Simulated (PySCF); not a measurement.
Precursor series Hf CH3-Br. Isolated molecules, 0 K electronic values unless said otherwise. One relaxed conformer stands for each flexible species; it need not be the lowest.

Calculation: PySCF with PBE-D3(BJ)/def2-TZVP // r2SCAN-D4/def2-SVP. All candidates: neutral, multiplicity 1. 

| Quantity | Result |
|---|---|
| HOMO | -6.07 eV |
| LUMO | -1.38 eV |
| dipole moment | 0.01 D |

### Question
Which member has these values?
A. [Hf(CH3)4]
B. [Hf(CH3)3(Br)]
C. [Hf(CH3)(Br)3]
D. [Hf(Br)4]

### Answer
A, [Hf(CH3)4]. The others give [Hf(CH3)3(Br)]: -6.47 eV, -2.06 eV, 1.70 D; [Hf(CH3)(Br)3]: -7.25 eV, -2.83 eV, 1.06 D; [Hf(Br)4]: -7.65 eV, -3.17 eV, 0.00 D
